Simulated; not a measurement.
Species: Ag+. Configuration: [Kr] 4d8 4f2 (not the ground configuration). All-electron calculation, Dirac Kohn-Sham, RPBE, spin-unpolarised, spherical densities, finite nucleus; open shells are shared between the two j in proportion to 2j + 1; Fermi nuclear charge, rms radius 4.5454 fm. Program: a radial shooting solver on a logarithmic mesh with Libxc functionals.

Normalised radial functions P(r) = r R(r) (large component), r in bohr:

```
   r/bohr * 4f5/2 (the largest magnitude, 0.422, reaches the edge; | marks zero)
 0.004404 *
 0.006017 *
  0.00822 *
  0.01132 *
  0.01546 *
  0.02113 *
  0.02886 *
  0.03975 *
   0.0543 *
  0.07418 *
   0.1013 *
   0.1396 *
   0.1907 *
   0.2605 |*
   0.3559 | *
   0.4901 |  *
   0.6695 |    *
   0.9146 |      *
     1.26 |          *
    1.721 |               *
    2.351 |                       *
    3.212 |                                  *
    4.423 |                                                *
    6.042 |                                                      *
    8.255 |                                         *
    11.28 |                   *
    15.53 |    *
    21.22 |*
```

4f5/2: eigenvalue -3.170 eV, 0 radial nodes, <r> = 6.45 bohr, 90 % of the charge inside 9.60 bohr.

Timing: the calculation behind this took 0.17 s of wall time on one thread (processor not recorded).
